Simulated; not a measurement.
A set of 12 reactions (substitution), with CCSD(T)/CBS values in kJ/mol:

```tsv
reaction	ΔE
`C=C(O)Cl` + `CCO` → `C=C(Cl)OCC` + H₂O	-19.7
`C=C(C)C(=O)OC` + `S[SiH2]S` → `CS[SiH2]S` + `C=C(C)C(=O)O`	-36.5
`F/C=C(\F)Cl` + H–F → `FC=C(F)F` + HCl	13.1
`[NH2][AlH][CH2][SiH2]Cl` + CH₃NH₂ → `CNC[SiH2]Cl` + `[NH2][AlH2]`	106.3
`CCC[SiH2]Cl` + HI → `Cl[SiH2]CI` + `CC`	-0.7
`FC1=N[SiH2]1` + H₂S → `SC1=N[SiH2]1` + H–F	-49.3
`N#CC1CC1` + NH₃ → `NC1CC1` + `C#N`	64.9
`B/C=C(\F)C=C` + HCl → `B/C=C(\Cl)C=C` + H–F	-9.9
`[GeH3][C]1=CC1` + CH₃OH → `COC1=CC1` + GeH₄	59.1
`NC1(O)C=N1` + CH₃NH₂ → `CNC1(O)C=N1` + NH₃	-12.0
`OC[TeH]` + `O[SiH3]` → `[SiH3]OC[TeH]` + H₂O	-3.7
`B[CH]([GeH3])C=N` + HCl → `B[CH](Cl)[GeH3]` + `C=N`	63.3
```

Isolated molecules relaxed with PBE0-D4/def2-TZVP; ΔE leaves out vibrations. CBS: MP2 limit from def2 TZ/QZ plus the TZ coupled-cluster correction, frozen cores. This one scheme is used for every species. Double bonds are as drawn, so ΔE can hold a change between cis and trans. DFT in def2-TZVPP. B3LYP here is the variant with VWN-RPA as its local correlation; programs differ in this. Elements past krypton have def2 core potentials. For Ge, I, Te outer-core shells are correlated without core-valence functions, which leaves a few kJ/mol of doubt a bond. Scalar relativity is left out up to krypton. One conformer a species, not always the lowest.

Problem. Give the mean, mean absolute and largest difference (level minus CCSD(T)/CBS, kJ/mol) for: PBE-D4, B3LYP-D4, ωB97M-V, PBE, PBE0, B3LYP, HF/def2-TZVPP, MP2/def2-TZVPP, SCS-MP2/def2-TZVPP, CCSD/def2-TZVPP, CCSD(T)/def2-TZVPP, MP2/def2-QZVPP, HF/CBS(def2), MP2/CBS(def2). (An estimate is asked.)

Solution. The program gave:
```json
{"level": "PBE-D4", "mean": "0.2", "mean absolute": "6.2", "largest": "-21.7"}
{"level": "B3LYP-D4", "mean": "0.1", "mean absolute": "6.2", "largest": "-16.3"}
{"level": "ωB97M-V", "mean": "1.9", "mean absolute": "6.8", "largest": "16.3"}
{"level": "PBE", "mean": "1.9", "mean absolute": "8.3", "largest": "-21.9"}
{"level": "PBE0", "mean": "2.8", "mean absolute": "8.0", "largest": "-16.4"}
{"level": "B3LYP", "mean": "2.9", "mean absolute": "10.6", "largest": "23.3"}
{"level": "HF/def2-TZVPP", "mean": "5.0", "mean absolute": "15.0", "largest": "35.7"}
{"level": "MP2/def2-TZVPP", "mean": "0.0", "mean absolute": "3.0", "largest": "-7.5"}
{"level": "SCS-MP2/def2-TZVPP", "mean": "0.6", "mean absolute": "2.0", "largest": "-4.3"}
{"level": "CCSD/def2-TZVPP", "mean": "2.4", "mean absolute": "5.6", "largest": "12.2"}
{"level": "CCSD(T)/def2-TZVPP", "mean": "1.3", "mean absolute": "4.0", "largest": "-7.4"}
{"level": "MP2/def2-QZVPP", "mean": "-0.8", "mean absolute": "4.8", "largest": "-11.7"}
{"level": "HF/CBS(def2)", "mean": "5.0", "mean absolute": "15.0", "largest": "35.6"}
{"level": "MP2/CBS(def2)", "mean": "-1.3", "mean absolute": "6.3", "largest": "-14.8"}
```

The largest T1 diagnostic in the set is 0.016, for `SC1=N[SiH2]1` (customary mark 0.02).

CCSD(T)/CBS is a level of theory with its own doubt, and the functionals carry their triple-zeta basis error, so these figures describe this set and don't rank the functionals.

Wall times of runs on species here (2 to 15 atoms): PBE-D4/def2-TZVPP single point (41 runs), 0.2 to 7 s each on 2 to 4 threads, plus one NVIDIA H100 GPU for 3 of the runs; B3LYP-D4/def2-TZVPP single point (41 runs), 0.25 to 16 s each on 2 to 4 threads, plus one NVIDIA H100 GPU for 3 of the runs; wB97M-V/def2-TZVPP single point (41 runs), 0.55 to 16 s each on 2 to 4 threads, plus one NVIDIA H100 GPU for 3 of the runs; CCSD(T)/def2-QZVPP single point (13 runs), 0.75 s to 4.8 min each on 2 threads, plus one NVIDIA H100 GPU for one of the runs; MP2/def2-QZVPP single point (28 runs), 4.3 to 37 s each on 2 to 4 threads, plus one NVIDIA H100 GPU for 3 of the runs; PBE0-D4/def2-TZVP vibrational analysis (28 runs), 0.8 s to 3.6 min each on 2 to 4 threads. They ran on various AMD EPYC, Arm Neoverse and Intel Xeon processors (where recorded). Some hosts and some GPUs were shared, and the program was a development build.
